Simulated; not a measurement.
All-electron atom: N II in [He] 2s2 2p2. All-electron calculation, non-relativistic Kohn-Sham, PBEsol, spin-polarised, spherical densities, point nucleus; open shells are filled with parallel spins first. Program: a radial shooting solver on a logarithmic mesh with Libxc functionals.

Unscreened Slater integrals over Kohn-Sham orbitals (hartree). They are taken over the spin-up orbitals.

integral,value
"F0(2p,2p)",0.73511
"F2(2p,2p)",0.33628
"F0(2p,2s)",0.73200
"G1(2p,2s)",0.44839
"F0(2p,1s)",1.0441
"G1(2p,1s)",0.11439
"F0(2s,2s)",0.73423
"F0(2s,1s)",1.0378
"G0(2s,1s)",0.078588
"F0(1s,1s)",4.0882

Derived for the open shells (J is the average intra-shell exchange parameter used in DFT+U). 2p: J = F2/5 = 0.06726 hartree; in LS coupling 1D lies 6 F2/25 = 0.08071 hartree above 3P.

Timing: the calculation behind this needed 0.06 s (wall time) on one thread (processor not recorded).
